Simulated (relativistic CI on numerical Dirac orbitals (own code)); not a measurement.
## Es25+: sensitivity of the levels to the model

Base calculation: Dirac-Coulomb-Breit CI, orbitals from a KLI potential per configuration, model QED, unscaled Slater integrals.

Configurations in the expansion (outside the closed core [Kr] 4d10 4f14): 5s²5p⁶5d⁶, 5s²5p⁶5d⁵5f, 5s²5p⁵5d⁷, 5s²5p⁶5d⁵6s, 5s²5p⁶5d⁵5g, 5s5p⁶5d⁷, 5s²5p⁵5d⁶5f, 5s²5p⁶5d⁵6p, 5s²5p⁶5d⁴5f6s, 5s²5p⁵5d⁶5g, 5s²5p⁶5d⁴6s6p, 5s5p⁶5d⁶5f, 5s²5p⁶5d⁵7s, 5s²5p⁶5d⁵8s, 5s²5p⁶5d⁴6s², 5s²5p⁶5d³5f6s², 5s²5p⁶5d³5g6s², 5s²5p⁵5d⁴5f6s², 5p⁶5d⁸, 5p⁵5d⁹, 5p⁵5d⁸5f. Double excitations out of closed p, d and f shells are left out; levels of such configurations are missing from the list, as are those of other unlisted configurations, and high levels can miss mixing partners. These lack a partner that the ground configuration has and come out too high: 5s²5p⁵5d⁶5g.

The lowest level and the first level of each name with at least 55 % of one term (blank where a level has no safe partner in the second run):

| Level | Base (cm⁻¹) | Shift (cm⁻¹) |
| --- | --- | --- |
| 5s²5p⁶5d⁶ ³F4 | 0 | 0 |
| 5s²5p⁶5d⁶ ⁵D3 | 117044 | -37 |
| 5s²5p⁶5d⁶ ³G5 | 138565 | +2419 |
| 5s²5p⁶5d⁶ ³H6 | 139334 | +3079 |
| 5s²5p⁶5d⁶ ³P1 | 185221 | +619 |
| 5s²5p⁶5d⁶ ³F3 | 191566 | +842 |
| 5s²5p⁶5d⁶ ⁵D2 | 250511 | -1363 |
| 5s²5p⁶5d⁶ ⁵D0 | 258457 | -2957 |
| 5s²5p⁶5d⁶ ³H5 | 273086 | +1526 |
| 5s²5p⁶5d⁶ ¹I6 | 281464 | +2519 |
| 5s²5p⁶5d⁶ ¹D2 | 373067 | +620 |
| 5s²5p⁶5d⁶ ¹S0 | 411676 | -1570 |
| 5s²5p⁵5d⁷ ⁵G°6 | 1100753 | -18333 |
| 5s²5p⁵5d⁷ ³P°0 | 1119947 | -18691 |

At this charge energies of transitions that change n are usually good to better than 1 %, and those within a shell (Δn = 0) to a few per cent. Terms inside the open d or f shell come out 10 to 20 % too wide with unscaled integrals.

Task: One thing was changed in a second run, which moved the levels as shown. Which?
A. only the first 3 configurations
B. QED terms removed
C. valence Slater integrals scaled by 0.9
D. Breit term removed

Result: A. Only the first 3 configurations. With fewer configurations the levels that remain lose their mixing partners.

LS names give the leading component of a level, which can be under half, so a name can repeat, a term be missing and a line seem to break the LS rules.

Run times: of two timed runs behind this, the shorter needed 0.92 s of wall time and the longer 18 s, on one thread of Arm Neoverse V1. The hosts were shared with other jobs.
